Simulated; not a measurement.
One change: `ClC[SiH2][SnH3]` becomes `B[SiH2]CCl`.

PBE0-D4/def2-TZVP geometries, multiplicity 1. Each molecule was computed in one conformer, which needn't be the lowest.

Elements past krypton have def2 core potentials.

```
                                                                                  property  `ClC[SiH2][SnH3]`
                                                   HOMO–LUMO gap (ωB97M-V/def2-TZVPP) / eV              11.23
                                                       HOMO energy (B3LYP/def2-TZVPP) / eV              -7.76
ideal-gas entropy at 298 K and 1 bar (rigid rotor, harmonic PBE0-D4/def2-TZVP) / J/(mol·K)                386
                                                      HOMO–LUMO gap (PBE0/def2-TZVPP) / eV               7.61
                                          size of the dipole moment (B3LYP/def2-TZVPP) / D               1.65
                                            zero-point energy (PBE0-D4/def2-TZVP) / kJ/mol              172.7
```

Give the same properties after the change, and the shifts. (Estimate.)

Computed: 
```tsv
property	`B[SiH2]CCl`	shift
HOMO–LUMO gap (ωB97M-V/def2-TZVPP) / eV	10.82	-0.41
HOMO energy (B3LYP/def2-TZVPP) / eV	-7.57	0.19
ideal-gas entropy at 298 K and 1 bar (rigid rotor, harmonic PBE0-D4/def2-TZVP) / J/(mol·K)	324	-62
HOMO–LUMO gap (PBE0/def2-TZVPP) / eV	6.79	-0.82
size of the dipole moment (B3LYP/def2-TZVPP) / D	2.19	0.54
zero-point energy (PBE0-D4/def2-TZVP) / kJ/mol	174.4	1.7
```

With PBE0 the HOMO rises by 0.21 eV and the LUMO falls by 0.62 eV, so the gap narrows by about 0.83 eV. PBE moves the HOMO by 0.31 eV and ωB97M-V by 0.05 eV. The zero-point energy changes by 1.7 kJ/mol with -3 modes. Dipoles are sizes alone; their direction can turn. Modes under 60 cm⁻¹, often nearly free rotors, make the harmonic entropy too high.

B3LYP here is the variant with VWN-RPA as its local correlation; programs differ in this.

Positive LUMOs are unbound, so they and the gaps depend on the basis.

Wall-clock times of runs on species here (10 to 11 atoms): PBE0-D4/def2-TZVPP single point (2 runs), 3.2 to 4.1 s each; wB97M-V/def2-TZVPP single point (2 runs), 12 to 17 s each; B97M-V/def2-TZVPP single point (2 runs), 15 to 16 s each; PBE0-D4/def2-TZVP relaxation (2 runs), 21 to 49 s each; PBE0-D4/def2-TZVP vibrational analysis (2 runs), 2.9 to 4.1 min each. They ran on 2 to 4 threads of Arm Neoverse V2 (where recorded). Some hosts were shared, and the program was a development build.
